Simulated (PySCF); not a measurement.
lithium atom (Li), doublet.

PySCF was given this input:
```python
from pyscf import gto, scf, dft

mol = gto.Mole()
mol.atom = '''
    Li    0.00000000    0.00000000    0.00000000
'''
mol.basis = 'cc-pvdz'
mol.spin = 1
mol.verbose = 3
mol.build()

mf = dft.UKS(mol)
mf.xc = 'pbe'
mf.kernel()
```

What does this run give for the <S^2>, dipole moment, HOMO energy, total energy?


The <S^2> comes out as 0.750 and the dipole moment comes out as 0.00 D. The HOMO energy comes out as -3.24 eV and the total energy is -7.460412 Ha.

These values belong to the state on which the SCF converged, which isn't shown to be the lowest.
